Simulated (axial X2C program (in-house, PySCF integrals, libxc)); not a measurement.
# NoOH⁺: the levels of the configuration f12 s1 d(πδ)1

Computed with an axial X2C code built on PySCF integrals: two-component X2C with atomic mean-field Coulomb and Gaunt terms, basis No dyall-v3z, O dyall-v3z, H dyall-v3z (cores contracted in-house). Orbitals come from Hartree–Fock averaged over the configuration No f12 s1 d(πδ)1; CI then distributes these electrons over the f, s, d(πδ) shells of No, the count in the first shell held.

No–O–H held linear, bonds 1.913 and 0.950 Å (the second held) (near the minimum of the configuration average).

Active spinors (ω > 0):

```tsv
shell	ω	ε (eV)	character
f	5/2	-30.37	100% No f
f	3/2	-29.87	97% No f
f	1/2	-29.04	92% No f, 6% O p
f	7/2	-27.79	100% No f
f	5/2	-27.71	100% No f
f	3/2	-27.13	96% No f, 3% O p
f	1/2	-26.99	95% No f
s	1/2	-9.54	74% No s, 15% No d, 5% No p
d(πδ)	3/2	-4.43	99% No d
d(πδ)	1/2	-4.19	65% No d, 30% No p
d(πδ)	5/2	-4.04	100% No d
d(πδ)	3/2	-3.33	79% No d, 13% No p, 3% O p
```

Lowest levels of this model:

| Ω | energy (cm⁻¹) | g∥ | configuration |
| --- | --- | --- | --- |
| 0 | 0 | 0.00 | 92% f12 s2 + 6% f12 d(πδ)2 |
| 1 | 121 | 2.37 | 92% f12 s2 + 6% f12 d(πδ)2 |
| 2 | 425 | 4.70 | 91% f12 s2 + 7% f12 d(πδ)2 |
| 3 | 753 | 7.00 | 91% f12 s2 + 7% f12 d(πδ)2 |
| 4 | 1063 | 9.33 | 91% f12 s2 + 8% f12 d(πδ)2 |
| 5 | 1738 | 11.71 | 90% f12 s2 + 8% f12 d(πδ)2 |
| 6 | 3787 | 13.95 | 90% f12 s2 + 9% f12 d(πδ)2 |
| 3 | 4521 | 8.86 | 97% f12 s1 d(πδ)1 |
| 4 | 4588 | 11.42 | 98% f12 s1 d(πδ)1 |
| 2 | 4903 | 6.28 | 98% f12 s1 d(πδ)1 |
| 4 | 5071 | 9.36 | 86% f12 s2 + 8% f12 s1 d(πδ)1 |
| 3 | 5097 | 6.92 | 87% f12 s2 + 7% f12 d(πδ)2 |
| 5 | 5326 | 13.87 | 99% f12 s1 d(πδ)1 |
| 2 | 5489 | 4.54 | 89% f12 s2 + 7% f12 d(πδ)2 |
| 1 | 5521 | 3.66 | 99% f12 s1 d(πδ)1 |
| 0 | 6097 | 0.00 | 99% f12 s1 d(πδ)1 |
| 1 | 6508 | 2.28 | 88% f12 s2 + 7% f12 d(πδ)2 |
| 0 | 6514 | 0.00 | 96% f12 s1 d(πδ)1 |
| 0 | 7054 | 0.00 | 87% f12 s2 + 8% f12 d(πδ)2 |
| 1 | 7098 | 1.17 | 98% f12 s1 d(πδ)1 |
| 5 | 7398 | 9.57 | 100% f12 s1 d(πδ)1 |
| 4 | 7425 | 7.15 | 100% f12 s1 d(πδ)1 |
| 2 | 7542 | 3.01 | 99% f12 s1 d(πδ)1 |
| 3 | 7565 | 4.88 | 100% f12 s1 d(πδ)1 |
| 6 | 7655 | 12.15 | 100% f12 s1 d(πδ)1 |
| 7 | 8260 | 15.39 | 100% f12 s1 d(πδ)1 |
| 6 | 8482 | 12.94 | 100% f12 s1 d(πδ)1 |
| 5 | 8737 | 10.81 | 99% f12 s1 d(πδ)1 |
| 7 | 8849 | 14.34 | 100% f12 s1 d(πδ)1 |
| 0 | 8975 | 0.00 | 98% f12 s1 d(πδ)1 |

g∥ is the magnitude of 2⟨Lz + ge Sz⟩ for the +Ω component.

This point took 3.8 s on 1 thread of Arm Neoverse V2 (shared host).

Dynamic correlation is missing, so gaps between terms are too wide and other configurations may lie lower; the lowest level listed is that of this model, not necessarily the ground state. The lowest levels belong to f12 s2, not to the averaged configuration, so orbitals and distance suit them less well. With the count in the first shell held, other counts are excluded: this configuration can lie several eV above the ground configuration of the molecule. At most 4 roots were kept for each Ω > 0 (twice that for Ω = 0) within 2.2 eV of the lowest, so higher up levels can be missing between those listed; levels with Ω > 0 are doubly degenerate and listed once, Ω = 0 levels singly. Some active spinors are only partly of the character that their shell is named for, so the shell names and counts are nominal. Along the bond the averaged SCF switches between close solutions, so this one may not be the lowest. The molecule was held linear; bending was not examined.
